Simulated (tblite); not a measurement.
Compound: C₅H₈ClSi (doublet state).
SMILES with atom numbers: `[CH2:1]=[C:2]1[CH2:3][C@H:4]([CH2:5][Cl:6])[SiH:7]1` (hydrogens: H8, H9 on C1; H10, H11 on C3; H12 on C4; H13, H14 on C5; H15 on Si7)

Geometry (GFN2-xTB, Å), atoms numbered from 1 in this order:
```
atom  x, y, z in Å
C1     2.600    0.438    0.270
C2     1.391   -0.035    0.001
C3     0.214    0.691   -0.614
C4    -0.847   -0.429   -0.598
C5    -1.997   -0.177    0.337
Cl6   -3.038    1.178   -0.244
Si7    0.464   -1.662    0.123
H8     3.369   -0.177    0.705
H9     2.865    1.466    0.073
H10   -0.089    1.547   -0.009
H11    0.430    1.053   -1.619
H12   -1.239   -0.644   -1.592
H13   -1.657    0.117    1.330
H14   -2.654   -1.043    0.415
H15    0.184   -2.317    1.401
```

Computed with GFN2-xTB (tblite): harmonic, unscaled wavenumbers at the GFN2-xTB geometry, gas phase. Errors from tens to a few hundred cm⁻¹ against measured bands are possible. Modes of hydrogen on silicon can be 10 to 20 % off. One conformer, not necessarily the lowest. Open shells enter through the occupations alone, without spin polarisation, and single modes of such species can be off by tens of per cent.

Harmonic wavenumbers (cm⁻¹): 44.1, 83.0, 153.4, 241.8, 284.2, 306.2, 385.7, 437.2, 493.6, 524.3, 640.3, 662.4, 679.9, 749.0, 861.5, 878.8, 887.9, 922.0, 1007.9, 1089.8, 1097.3, 1135.1, 1147.3, 1192.5, 1237.8, 1251.4, 1310.5, 1408.5, 1443.2, 1460.8, 1668.9, 2237.9, 2968.9, 2972.6, 2976.2, 2984.3, 2992.0, 3068.1, 3109.6.

A = 3817, B = 944.6, C = 801.7 MHz; mass 131.008 u (most abundant isotopes); point group C1, symmetry number 1; spin multiplicity 2.

Problem. Zero-point energy?

Solution. Half the sum of the wavenumbers: 24498 cm⁻¹ = 293.06 kJ/mol.

Problem. What is S at 400 K and 1 bar for an ideal gas of classical rigid rotors and harmonic oscillators?

Solution. Translation 175.77, rotation 125.41, vibration 125.76, spin (R ln 2) 5.76: S = 432.7 J/(mol K).

Problem. And Cp and H(400 K) − H(0)?

Solution. Cp = 168.87 J/(mol K), of which vibrations give 135.61 (their classical limit is 39 R = 324.3); H(400 K) − H(0) = 40.02 kJ/mol without the zero-point energy, 26.72 from vibrations.

Problem. How do the functions run with temperature in this model?

Solution. 
```tsv
T (K)	S (J/(mol K))	Cp (J/(mol K))	H − H(0) (kJ/mol)	G − H(0) (kJ/mol)	ln q(vib)
150	315.9	81.7	8.46	-38.92	2.21
250	365.9	117.6	18.41	-73.07	4.12
298.15	388.2	135.0	24.50	-91.23	5.06
600	511.3	218.6	79.12	-227.65	11.10
900	609.5	264.7	152.22	-396.29	16.80
```

q(vib) and H(0) count from the zero-point level.

Problem. What must be added to the electronic energy to get the Gibbs energy at 400 K and 1 bar?

Solution. ZPE + [H(400 K) − H(0)] − T·S = 293.06 + 40.02 − 173.08 = 160.00 kJ/mol.

Problem. Which modes carry the vibrational entropy at 400 K?

Solution. 44.1 cm⁻¹: 23.63; 83.0 cm⁻¹: 18.40; 153.4 cm⁻¹: 13.36; 241.8 cm⁻¹: 9.73; 284.2 cm⁻¹: 8.48; 306.2 cm⁻¹: 7.92 J/(mol K); the other 33 give 44.23 together.

Hindered rotation and anharmonicity are outside this model. Other conformers, if any are populated, would add a mixing term that is left out. The structure is chiral; the term R ln 2 for an equal mix with its mirror image is left out.

The GFN2-xTB harmonic vibrations run behind this (15 atoms in its input) needed 0.45 s of wall time on one thread of Arm Neoverse V2. The host was shared with other jobs.
